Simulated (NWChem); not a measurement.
```
          SMILES   formula       geometry optimised at
-  -------------  --------  --------------------------
A  COC(=O)[SiH3]  C2H6O2Si  B3LYP/6-31G* (spherical d)
B         BC(C)C     C3H9B  B3LYP/6-31G* (spherical d)
C  O=C(C)[SiH2]O  C2H6O2Si  B3LYP/6-31G* (spherical d)
D         CB(C)C     C3H9B  B3LYP/6-31G* (spherical d)
```

Rank by dipole moment, lowest first, as NWChem gives it at PBE/def2-SVP. Flexible species stand in one conformer each, which need not be the lowest.

D (0.01 D), B (0.72 D), A (1.63 D), C (2.53 D)
